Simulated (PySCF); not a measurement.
**Finite-field polarisability of Bi²⁺ (bismuth, charge +2)**

[Xe] 4f14 5d10 6s2 6p1, 2P determinant. Computed with PySCF 2.14 in aug-cc-pwCVTZ-PP with ECP60MDF (8s7p6d4f1g, 96 functions), with scalar relativity through the core potential. Frozen: 5s2 5p6 5d10. Energy changes in a uniform field (μhartree):

```json
{"axis": "x", "F (au)": "0.0035", "HF": "-99.300", "MP2": "-98.448", "CCSD": "-98.281", "CCSD(T)": "-98.285"}
{"axis": "x", "F (au)": "0.007", "HF": "-397.253", "MP2": "-393.846", "CCSD": "-393.181", "CCSD(T)": "-393.199"}
{"axis": "y", "F (au)": "0.0033", "HF": "-100.761", "MP2": "-100.239", "CCSD": "-100.379", "CCSD(T)": "-100.398"}
{"axis": "y", "F (au)": "0.0066", "HF": "-403.231", "MP2": "-401.142", "CCSD": "-401.702", "CCSD(T)": "-401.777"}
```

By symmetry the remaining axis equals x.

Task: Derive α along x at CCSD(T) from the two fields.

Result: With ΔE = −αF²/2 − γF⁴/24, α = −(16 ΔE(F) − ΔE(2F))/(6F²) = 16.05 bohr³.

Task: And the mean polarisability at each level?

Result: The components xx, yy, zz at CCSD(T) are 16.05, 18.44, 16.05, the third axis being equal by symmetry to one of the two computed. Means: HF 16.98, MP2 16.85, CCSD 16.84, CCSD(T) 16.84 bohr³.

Spin-orbit coupling, absent here, splits the open shell strongly.
